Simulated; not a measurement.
Someone meant to run B3LYP/def2-SVP on CH$_{5}$N$_{2}$S (SMILES NC([NH3+])=S), charge +1, singlet, at a GFN2-xTB geometry.

Input for the program:
Input:
```yaml
crystal:
  periodic: [false, false, false]
  atoms:
    - {symbol: N, position_ang: [1.13272355, -1.07190807, -0.25474547]}
    - {symbol: C, position_ang: [0.11655556, -0.23660274, -0.05111200]}
    - {symbol: N, position_ang: [-1.24763856, -0.93480136, -0.13643960]}
    - {symbol: S, position_ang: [0.10764279, 1.34012233, 0.26005663]}
    - {symbol: H, position_ang: [1.04219021, -2.05795163, -0.44565705]}
    - {symbol: H, position_ang: [2.06805560, -0.69319618, -0.21595456]}
    - {symbol: H, position_ang: [-1.95790376, -0.20395163, 0.03487192]}
    - {symbol: H, position_ang: [-1.35329073, -1.67200907, 0.57652211]}
    - {symbol: H, position_ang: [-1.41626422, -1.34826633, -1.06572110]}
basis:
  gaussian:
    orbitals: def2-SVP
hamiltonian:
  xc: b3lyp
total_charge: 1.5
```

It wrote (shortened):

```
Error: invalid value for `total_charge`: a molecule in open space takes a whole number
```

Question: Diagnose this run.

Answer: The charge isn't a whole number. The program stops before any SCF cycle: `Error: invalid value for 'total_charge': a molecule in open space takes a whole number`. Mend: a whole number.
```diff
   xc: b3lyp
-total_charge: 1.5
+total_charge: 1
```
The mended run converges to -548.32712 Eh.
